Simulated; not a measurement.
Species: C3H7F, net charge 0, singlet state. SMILES: C(F)CC
Geometry from a B3LYP-D3(BJ)/def2-TZVP optimisation:
```
C
H 1 1.0935
H 1 1.0951 2 106.65
C 1 1.5122 2 108.61 3 -115.47
H 4 1.0922 1 111.64 2 58.60
H 4 1.0936 5 109.20 1 -123.78
F 4 1.4010 5 107.07 6 -115.46
C 1 1.5260 2 110.34 3 119.82
H 8 1.0902 1 110.82 2 62.56
H 8 1.0909 9 108.05 1 121.89
H 8 1.0927 9 107.88 10 116.36
```
Charge 0, spin multiplicity 1.

CCSD(T) with the program in growing basis sets, 26 correlated electrons. Cores are frozen in the correlated levels unless marked. Open shells are spin-unrestricted. Spin-orbit coupling is left out. Non-relativistic. Costs are ratios of core time to the smallest set, on shared machines of one kind, and rough; they hold the program's checks for lower states.

```csv
basis,functions,cost over smallest,E(corr) (Eh),electronic atomisation energy (kcal/mol)
cc-pVDZ,91,1×,-0.6826,945.4
cc-pVTZ,218,20×,-0.8466,992.9
```

Formally CCSD grows as o²v⁴ and (T) as o³v⁴; with o = 13 and v going from 74 to 201 both grow 54-fold in the last step, while integrals and the mean field grow more slowly. That step adds 163.9 mEh of correlation energy and 47.6 kcal/mol to the atomisation energy.
